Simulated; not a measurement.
Stepwise reaction of `CC1=CC(C)=[O+][B-](O)(O)O1` with hydrogen chloride, as a gas-phase model of exchange steps in deposition or etching. ΔE in kJ/mol.

Program: an electronic-structure code. Geometries: PBE0-D4/def2-TZVP. ΔE: electronic, gas phase. CBS: MP2 limit from def2 TZ/QZ plus the TZ coupled-cluster correction, frozen cores. This one scheme is used for every species. DFT in def2-TZVPP. B3LYP here is the variant with VWN-RPA as its local correlation; programs differ in this. One conformer a species, not always the lowest.

```json
{"step": "1", "reaction": "`CC1=CC(C)=[O+][B-](O)(O)O1` + HCl → `CC1=CC(C)=[O+][B-](O)(Cl)O1` + H₂O", "PBE-D4": "13.0", "B3LYP-D4": "17.3", "ωB97M-V": "15.7", "CCSD(T)/CBS": "11.5"}
{"step": "2", "reaction": "`CC1=CC(C)=[O+][B-](O)(Cl)O1` + HCl → `CC1=CC(C)=[O+][B-](Cl)(Cl)O1` + H₂O", "PBE-D4": "10.2", "B3LYP-D4": "15.7", "ωB97M-V": "16.4", "CCSD(T)/CBS": "11.5"}
```

(1) By hand: ΔE of the 2 steps together at CCSD(T)/CBS.

## Answers

(1) (11.5) + (11.5) = 23.0 kJ/mol, or 11.5 kJ/mol a step.

In ΔE the steps differ by no more than 0.0 kJ/mol. All are uphill at CCSD(T)/CBS. PBE-D4 differs from CCSD(T)/CBS by -1.3 to 1.5 kJ/mol a step. Only this route is followed, and other bonds may react first. Isolated molecules leave out the surface, adducts and barriers. Largest T1 diagnostic: 0.016.

Wall-clock times of runs on species here (2 to 19 atoms): PBE0-D4/def2-TZVP vibrational analysis (2 runs), 0.8 to 1.5 s each on 2 threads; PBE0-D4/def2-TZVP relaxation (5 runs), 0.65 to 56 s each on 2 to 5 threads, plus one NVIDIA H100 GPU for 3 of the runs. The processor was AMD EPYC 7R13 (where recorded). Some hosts and some GPUs were shared with other jobs. The program was a development build.
